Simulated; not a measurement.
Ionisation ladder of uranium, from U88+ to U91+. Each ion is in the ground configuration listed by NIST, and IE = E(next ion) - E(this ion), with E = 0 for the bare nucleus. Method: scalar-relativistic Kohn-Sham, exchange-only LDA, spin-polarised, spherical densities, point nucleus; open shells are filled with parallel spins first (spin-orbit coupling, left out, can overturn this in heavy ions); computed with a radial shooting solver on a logarithmic mesh with Libxc functionals.

species,configuration,E (hartree),"IE, Delta-SCF (eV)",-e(HOMO) (eV),HOMO,<r> HOMO (bohr),"IE, NIST (eV)",kind,error (eV)
U88+,[He] 2s2,-12046.4093,32485,32319,2s,0.0553,32400,theory,+84.5
U89+,[He] 2s1,-10852.6255,32939,32769,2s up,0.0551,32837,theory,+102.8
U90+,[He],-9642.1283,130223,129542,1s,0.0136,129570,theory,+652.6
U91+,1s1,-4856.5388,132153,131466,1s up,0.0135,131816.2,theory,+337.0

Reference values: NIST Atomic Spectra Database (exp. = measured, semi-emp. = semi-empirical, theory = theoretical value adopted there). Errors are taken from the NIST values before rounding. The ionisation energy per charge of the ion left behind rises most, in proportion, at U90+ ([He]), from 365.99 to 1431.0 eV. Nuclear size, the Breit interaction and QED, all absent here, shift the 1s and 2s values of heavy ions.

Run times: 4 timed runs behind this needed 0.03 to 0.07 s of wall time each, on one thread (processor not recorded).
